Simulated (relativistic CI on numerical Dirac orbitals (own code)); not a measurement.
**Calculated levels, Fm⁶²⁺**

These numbers are calculated, not measured: Dirac-Coulomb-Breit CI, KLI orbitals optimised for each configuration, model QED (radiative potential, 1s self-energy scaled to tabulated hydrogen-like ionisation energies), unscaled Slater integrals (own radial code, finite nucleus).

Configuration list (outside the closed core [Ar] 3d10): 4s²4p⁶4d², 4s²4p⁶4d4f, 4s²4p⁵4d³, 4s²4p⁵4d²4f, 4s4p⁶4d³, 4s4p⁶4d²4f, 4s²4p⁶4f5s, 4s²4p⁶4d5s, 4s²4p⁶4d5p, 4s²4p⁶4f², 4s²4p⁵4f³, 4s4p⁶4f³, 4s²4p⁶4f5p, 4s²4p⁵4f²5p, 4s4p⁶4f²5p. Double excitations out of closed p, d and f shells are left out; levels of such configurations are missing from the list, as are those of other unlisted configurations, and high levels can miss mixing partners.

The lowest level is 4s²4p⁶4d² ³F2, with 70 % of that term; Hund's rules for 4s²4p⁶4d² give ³F with J = 2, in agreement.

```csv
No.,Configuration,Term,J,E (eV),%,Next component (%),Landé g
1,4s²4p⁶4d²,³F,2,0.000,70,25 ¹D,0.774
2,4s²4p⁶4d²,³P,0,14.430,65,34 ¹S,
3,4s²4p⁶4d²,³F,3,89.417,100,,1.073
4,4s²4p⁶4d²,³P,2,95.555,50,27 ¹D,1.164
5,4s²4p⁶4d²,³P,1,98.032,100,,1.492
6,4s²4p⁶4d²,¹G,4,98.159,75,24 ³F,1.051
7,4s²4p⁶4d²,³F,4,183.782,75,24 ¹G,1.179
8,4s²4p⁶4d²,¹D,2,188.937,47,46 ³P,1.198
9,4s²4p⁶4d²,¹S,0,203.885,65,34 ³P,
10,4s²4p⁵4d³,³D°,2,260.475,28,17 ⁵F°,1.083
11,4s²4p⁵4d³,⁵D°,1,264.972,24,23 ³P°,1.028
12,4s²4p⁵4d³,³P°,0,266.142,50,43 ⁵D°,
13,4s²4p⁵4d³,³F°,3,268.011,26,18 ³G°,1.059
14,4s²4p⁵4d³,⁵F°,3,342.796,37,22 ³D°,1.265
15,4s²4p⁵4d³,⁵S°,2,346.921,25,23 ³P°,1.487
16,4s²4p⁵4d³,⁵G°,4,347.253,31,23 ³F°,1.182
17,4s²4p⁵4d³,⁵D°,2,350.953,38,33 ³F°,1.112
18,4s²4p⁵4d³,⁵D°,1,351.442,40,33 ³D°,1.006
19,4s²4p⁵4d³,³G°,5,353.008,33,33 ³H°,1.134
20,4s²4p⁵4d³,⁵D°,0,353.226,41,38 ³P°,
21,4s²4p⁵4d³,³F°,4,353.628,28,21 ³H°,1.072
22,4s²4p⁵4d³,³G°,3,353.628,43,21 ³F°,1.029
23,4s²4p⁵4d³,³H°,6,353.710,42,26 ³I°,1.102
24,4s²4p⁵4d³,³G°,4,358.876,34,24 ³F°,1.089
25,4s²4p⁵4d³,³D°,2,359.823,33,24 ⁵D°,1.201
26,4s²4p⁵4d³,³S°,1,359.975,32,26 ³P°,1.610
27,4s²4p⁵4d³,³G°,3,361.253,27,23 ³F°,1.131
28,4s²4p⁵4d³,¹H°,5,365.282,32,31 ³G°,1.064
29,4s²4p⁵4d³,³G°,3,368.645,42,23 4s²4p⁶4d4f ³G°,0.849
30,4s²4p⁵4d³,³F°,4,371.092,42,19 ³G°,1.193
31,4s²4p⁵4d³,³F°,2,373.035,22,22 ³P°,1.103
32,4s²4p⁵4d³,³F°,2,375.803,25,19 ¹D°,0.953
33,4s²4p⁵4d³,³D°,3,381.135,46,16 ³F°,1.230
34,4s²4p⁵4d³,³D°,1,387.391,24,19 ¹P°,0.931
35,4s²4p⁵4d³,³D°,1,388.151,44,17 ⁵F°,0.737
36,4s²4p⁶4d4f,³H°,4,394.335,81,16 ¹G°,0.833
37,4s²4p⁶4d4f,³F°,2,415.579,37,20 4s²4p⁵4d³ ³F°,0.813
38,4s²4p⁶4d4f,³G°,4,423.536,35,21 ¹G°,1.082
39,4s²4p⁶4d4f,³F°,3,426.746,40,23 ³D°,1.143
40,4s²4p⁶4d4f,³P°,2,430.137,29,21 ³D°,1.374
41,4s²4p⁶4d4f,³H°,5,430.208,45,19 ¹H°,1.060
42,4s²4p⁵4d³,⁵F°,4,433.313,31,25 ⁵D°,1.256
43,4s²4p⁶4d4f,³G°,3,435.669,44,18 ¹F°,0.859
44,4s²4p⁵4d³,⁵G°,5,437.880,42,19 ⁵F°,1.218
45,4s²4p⁵4d³,³D°,2,438.838,32,28 ³F°,1.125
```

Energies count from the lowest computed level; ° marks odd parity.

The mean weight of the leading LS term, summed over parents, in these 45 levels is 43 %, and that of the leading jj configuration (from the same eigenvectors) 92 %, so jj coupling describes them better and the LS labels are nominal.

At this charge energies of transitions that change n are usually good to better than 1 %, and those within a shell (Δn = 0) to a few per cent.

LS names give the leading component of a level, which can be under half, so a name can repeat, a term be missing and a line seem to break the LS rules.

Time and hardware: the run behind this took 2 s of wall time on one thread of AMD EPYC 7R43 (Zen 3). The host was shared with other jobs, which can slow a run.
